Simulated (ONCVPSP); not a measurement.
**Building the ONCV potential for Pa (PBE, scalar-relativistic).**

ONCVPSP 4.0.1 input, shortened (lines: element, Z, core and valence counts, functional; n l f; lmax; l rc ep ncon nbas qcut; lloc lpopt rc5 dvloc0; l nproj debl; icmod fcfact rcfact), PBE, scalar-relativistic:

```
  Pa 91.00   13    5        4      upf
    1    0    2.00
    2    0    2.00
    2    1    6.00
    3    0    2.00
    3    1    6.00
    3    2   10.00
    4    0    2.00
    4    1    6.00
    4    2   10.00
    4    3   14.00
    5    0    2.00
    5    1    6.00
    5    2   10.00
    5    3    2.00
    6    0    2.00
    6    1    6.00
    6    2    1.00
    7    0    2.00
    3
    0    2.45    0.00    4    8    4.40
    1    2.05    0.00    4    7    3.80
    2    4.00    0.00    4    9    4.70
    3    1.65    0.00    3    7    8.60
    4    5    1.60    0.00
    0    3    1.10
    1    2    2.50
    2    2    0.70
    3    2    4.00
    0    0.00    0.00
```

All-electron outer shells of the reference configuration (PBE, scalar-relativistic, ld1.x):

```json
{"shell": "5d", "level (eV)": "-93.11", "outermost node (bohr)": "0.43", "outermost maximum (bohr)": "0.82"}
{"shell": "6s", "level (eV)": "-45.67", "outermost node (bohr)": "0.80", "outermost maximum (bohr)": "1.39"}
{"shell": "6p", "level (eV)": "-22.40", "outermost node (bohr)": "0.91", "outermost maximum (bohr)": "1.65"}
{"shell": "7s", "level (eV)": "-4.16", "outermost node (bohr)": "1.79", "outermost maximum (bohr)": "3.54"}
{"shell": "6d", "level (eV)": "-2.37", "outermost node (bohr)": "1.10", "outermost maximum (bohr)": "2.46"}
{"shell": "5f", "level (eV)": "-2.35", "outermost node (bohr)": "0.45", "outermost maximum (bohr)": "1.11"}
```

(1) Estimate the cutoffs (Ha) at which the residual kinetic energy of the hardest occupied pseudo-wave falls to 1 and 0.1 mHa per electron.

(2) What does a ghost test show?

## Answers

(1) 32 Ha and 36 Ha.

(2) No bound ghost flagged; GHOST(+) flagged for s at 74.3 eV, p at 123.0 eV.

Its largest configuration-test error is +64 meV (5f1 6s2 6p6 6d2 7s1). 1 of 4 tests not solved or not reliable.

Timing: the ONCVPSP run behind this took 8.5 s of wall time on one thread (processor not recorded).
